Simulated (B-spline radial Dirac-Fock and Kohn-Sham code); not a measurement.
## Photoelectron lines of Tc³⁺ at 402 eV

System: Tc³⁺, [Kr] 4d4.

Input of the calculation (task.json; shells as n, l, electrons):

```json
{"items": [{
  "Z": 43,
  "q": 3,
  "cfg": [[1, 0, 2], [2, 0, 2], [2, 1, 6], [3, 0, 2], [3, 1, 6], [3, 2, 10], [4, 0, 2], [4, 1, 6], [4, 2, 4]],
  "A": 97,
  "rrms": 4.4112,
  "do": ["binding", "quiet", "photo"],
  "hv": [29.2, 35.8, 92.6, 93.2, 118.0, 146.0, 155.0, 184.0, 214.0, 402.0, 475.0, 660.0, 1000.0, 1060.0, 1300.0, 1430.0, 1870.0, 6110.0, 13000.0, 13600.0, 14100.0, 14700.0, 61700.0, 79600.0]
}]}
```

Launch: `python xray_run.py task.json out`

These are calculated numbers from a radial B-spline solver; the model is Dirac-Hartree-Slater photoionisation with all multipoles and Dirac-Fock thresholds. The asymmetry parameter β is from the dipole term alone. Kinetic energies are from the vacuum level. Open shells are spread statistically over j, without multiplet splitting.

```
subshell  electrons  binding (eV)  kinetic (eV)  σ (kb)     β
   3d3/2          4         302.4         99.57    1480  0.51
   3d5/2          6         298.8         103.2    2210  0.55
      4s          2         118.1         283.9    59.7  1.99
   4p1/2          2         86.55         315.4    56.9  1.50
   4p3/2          4         83.53         318.5     121  1.48
   4d3/2        1.6         40.81         361.2    48.9  1.16
   4d5/2        2.4         40.48         361.5    72.4  1.18
```

Branching ratios of the spin-orbit partners (statistical value in brackets): 3d 1.50 (1.50), 4p 2.13 (2.00), 4d 1.48 (1.50).

Run: 6.0 s of CPU time on 1 thread of Neoverse-N1 (shared host), peak memory 0.39 GiB.
